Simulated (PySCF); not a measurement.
# Mt⁷⁶⁺: ionisation energy

Mt⁷⁶⁺ [Ar] 3d10 4s2 4p3 [4p1/2^2 4p3/2^1, M_J = 3/2] → Mt⁷⁷⁺ [Ar] 3d10 4s2 4p2 [4p1/2^2, M_J = 0], as a difference of total energies. All numbers are calculated (PySCF 2.14, the two-component X2C-1e Hamiltonian, in an uncontracted even-tempered set (15 s from 17 bohr⁻², ratio 2.8; 14 p from 22 bohr⁻², ratio 2.8; 9 d from 39 bohr⁻², ratio 2.8; 4 f from 89 bohr⁻², ratio 3)). Correlated levels: [Ne] frozen; the 70 highest virtual spinors dropped. "Screened" scales the spin-orbit matrix elements by Boettger's factors to mimic the two-electron term; Breit and QED terms are absent.

```
                    method  ionisation energy (eV)
 GHF (screened spin-orbit)                  6116.5
GMP2 (screened spin-orbit)                  6117.4
```

Breit and QED terms and the two-electron picture change are absent.

The labels give the starting determinants; with spin-orbit coupling the two ends relaxed to ⟨J²⟩ = 3.75, ⟨L²⟩ = 2.93, ⟨S²⟩ = 1.72 and ⟨J²⟩ = 0.00, ⟨L²⟩ = 1.56, ⟨S²⟩ = 1.56.

For comparison: 6130 ± 110 eV (theoretical estimate listed by NIST; NIST Atomic Spectra Database, ionization energies).
